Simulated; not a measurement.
Dispersion coefficients C6 (hartree bohr^6) between ground-configuration atoms and ions, from the Casimir-Polder integral (3/pi) of alpha_A(iw) alpha_B(iw). All-electron calculation, non-relativistic Kohn-Sham, LDA (Slater exchange, Perdew-Wang correlation), spin-polarised, spherical densities, point nucleus; open shells are filled with parallel spins first. Program: a radial shooting solver on a logarithmic mesh with Libxc functionals. Response by self-consistent Sternheimer equations with the Hartree and adiabatic LDA kernel. For heavy and open-shell atoms this level of theory can miss by tens of per cent.

C6       Fe    Fe+   Fe2+   Fe3+   Fe4+   Fe5+   Fe6+
Fe    514.9
Fe+   245.9  120.4
Fe2+  60.10  32.22  11.44
Fe3+  33.01  18.33  7.193  4.691
Fe4+  21.96  12.43  5.140  3.423  2.528
Fe5+  16.22  9.277  3.949  2.660  1.979  1.557
Fe6+  12.92  7.427  3.203  2.171  1.621  1.278  1.050

Static polarisabilities (bohr^3): Fe ([Ar] 3d6 4s2) 58.50, Fe+ ([Ar] 3d6 4s1) 24.41, Fe2+ ([Ar] 3d6) 3.934, Fe3+ ([Ar] 3d5) 1.908, Fe4+ ([Ar] 3d4) 1.199, Fe5+ ([Ar] 3d3) 0.8602, Fe6+ ([Ar] 3d2) 0.6767. The combination rule 2 Ca Cb / ((alpha_b/alpha_a) Ca + (alpha_a/alpha_b) Cb) gives 1.277 for Fe5+-Fe6+, against 1.278 from the integral.

Cost: 7 timed runs behind this took 0.69 to 4.6 s of wall time each (median 0.87 s), on one thread (processor not recorded).
